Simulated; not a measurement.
The radium ion Ra77+, 11 electrons, occupied as [Ne] 3s1. Method: non-relativistic Kohn-Sham, LB94 model potential, spin-polarised, spherical densities, point nucleus; open shells are filled with parallel spins first (spin-orbit coupling, left out, can overturn this in heavy ions); relativity is left out, which matters for an element this heavy; computed with a radial shooting solver on a logarithmic mesh with Libxc functionals.

Normalised radial functions P(r) = r R(r), r in bohr:

```
   r/bohr * 1s up, o 2s up (the largest magnitude, 6.8, reaches the edge; | marks zero, & curves that meet)
0.0009808                             | o   *
 0.001351                             |  o    *
 0.001875                             |   o     *
 0.002603                             |    o       *
 0.003585                             |     o          *
 0.004976                             |      o             *
 0.006853                             |       o               *
 0.009513                             |       o                  *
  0.01321                             |      o                   *
  0.01819                             |   o                   *
  0.02525                           o |                 *
  0.03505                    o        |          *
  0.04826               o             |    *
    0.067             o               |*
  0.09226                 o           *
   0.1281                       o     *
   0.1778                            o*
   0.2448                             &
   0.3399                             &
   0.4681                             &
```

1s up: eigenvalue -99135 eV, 0 radial nodes, <r> = 0.0172 bohr, 90 % of the charge inside 0.0305 bohr. 2s up: eigenvalue -22707 eV, 1 radial node at r = 0.0230 bohr, <r> = 0.0710 bohr, 90 % of the charge inside 0.108 bohr.

The calculation behind this took 0.12 s of wall time on one thread (processor not recorded).
